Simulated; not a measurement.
`NB(Cl)CF` and `CB(Cl)CF` differ in one atom or group.

PBE0-D4/def2-TZVP geometries, multiplicity 1. Each molecule was computed in one conformer, which needn't be the lowest.

```csv
property,`NB(Cl)CF`
HOMO–LUMO gap (PBE/def2-TZVPP) / eV,6.23
LUMO energy (PBE0/def2-TZVPP) / eV,0.17
HOMO–LUMO gap (B3LYP/def2-TZVPP) / eV,8.17
HOMO energy (PBE/def2-TZVPP) / eV,-7.05
size of the dipole moment (B3LYP/def2-TZVPP) / D,4.02
HOMO–LUMO gap (PBE0/def2-TZVPP) / eV,8.65
```

Task: What does the change do to each property? (Best estimate.)

Result: the program gave:
```json
{"property": "HOMO–LUMO gap (PBE/def2-TZVPP) / eV", "`CB(Cl)CF`": "4.99", "shift": "-1.24"}
{"property": "LUMO energy (PBE0/def2-TZVPP) / eV", "`CB(Cl)CF`": "-1.05", "shift": "-1.22"}
{"property": "HOMO–LUMO gap (B3LYP/def2-TZVPP) / eV", "`CB(Cl)CF`": "7.02", "shift": "-1.15"}
{"property": "HOMO energy (PBE/def2-TZVPP) / eV", "`CB(Cl)CF`": "-7.02", "shift": "0.03"}
{"property": "size of the dipole moment (B3LYP/def2-TZVPP) / D", "`CB(Cl)CF`": "0.42", "shift": "-3.60"}
{"property": "HOMO–LUMO gap (PBE0/def2-TZVPP) / eV", "`CB(Cl)CF`": "7.45", "shift": "-1.20"}
```

The zero-point energy changes by 22.1 kJ/mol with +3 modes. Dipoles are sizes alone; their direction can turn.

B3LYP here is the variant with VWN-RPA as its local correlation; programs differ in this.

Positive LUMOs are unbound, so they and the gaps depend on the basis.

Wall-clock times of runs on species here (9 to 10 atoms): PBE0-D4/def2-TZVPP single point (2 runs), 2.1 to 4.1 s each; PBE0-D4/def2-TZVP relaxation (2 runs), 60 to 66 s each; PBE0-D4/def2-TZVP vibrational analysis (2 runs), 1.8 to 2.9 min each. They ran on 2 to 4 threads of Arm Neoverse V1 or Intel Xeon Platinum 8488C. The hosts were shared, and the program was a development build.
